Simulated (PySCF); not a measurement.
C3H7BrSi. Atoms are numbered in the order given.

```xyz
12

Si     0.1795    -0.5009    -0.8649
C      1.5327    -1.7585    -0.5822
Br     0.3933     1.1406     0.6477
C     -1.5159    -1.2584    -0.6948
C     -2.4486    -0.8897     0.1889
H      0.3355     0.1338    -2.2070
H      1.4489    -2.5744    -1.3184
H      2.5256    -1.2970    -0.6878
H      1.4514    -2.1904     0.4264
H     -1.7512    -2.0820    -1.3849
H     -2.2722    -0.0741     0.8992
H     -3.4250    -1.3837     0.2403
```
Charge 0, spin multiplicity 1.

Geometry optimised at PBE0-D3(BJ)/def2-SVP. The values are those of a single conformer.

The numbers are results of PBE/def2-TZVP (PySCF), not measurements.

ESP charges are fitted to the potential on shells at 1.4 to 2.0 van der Waals radii. Atomic charges (e):

```tsv
atom	meta-Löwdin	ESP fit	IAO	Mulliken
Si1	0.75	0.41	0.87	0.36
C2	-0.60	-0.63	-0.74	-0.45
Br3	-0.28	-0.17	-0.27	-0.24
C4	-0.36	-0.21	-0.44	-0.20
C5	-0.21	-0.37	-0.27	-0.23
H6	-0.09	-0.08	-0.12	-0.02
H7	0.14	0.18	0.16	0.13
H8	0.14	0.18	0.17	0.14
H9	0.14	0.18	0.17	0.14
H10	0.13	0.16	0.16	0.11
H11	0.13	0.17	0.15	0.13
H12	0.12	0.18	0.15	0.12
```

Computed Mayer and Wiberg (Löwdin basis) orders of the bonds:
| bond | Mayer | Wiberg |
|---|---|---|
| Si1–C2 | 1.01 | 1.23 |
| Si1–Br3 | 1.11 | 1.69 |
| Si1–C4 | 1.01 | 1.12 |
| C4–C5 | 1.94 | 2.22 |
| Si1–H6 | 0.93 | 0.88 |
| C2–H7 | 0.94 | 0.89 |
| C2–H8 | 0.94 | 0.90 |
| C2–H9 | 0.94 | 0.90 |
| C4–H10 | 0.91 | 0.83 |
| C5–H11 | 0.94 | 0.88 |
| C5–H12 | 0.94 | 0.89 |
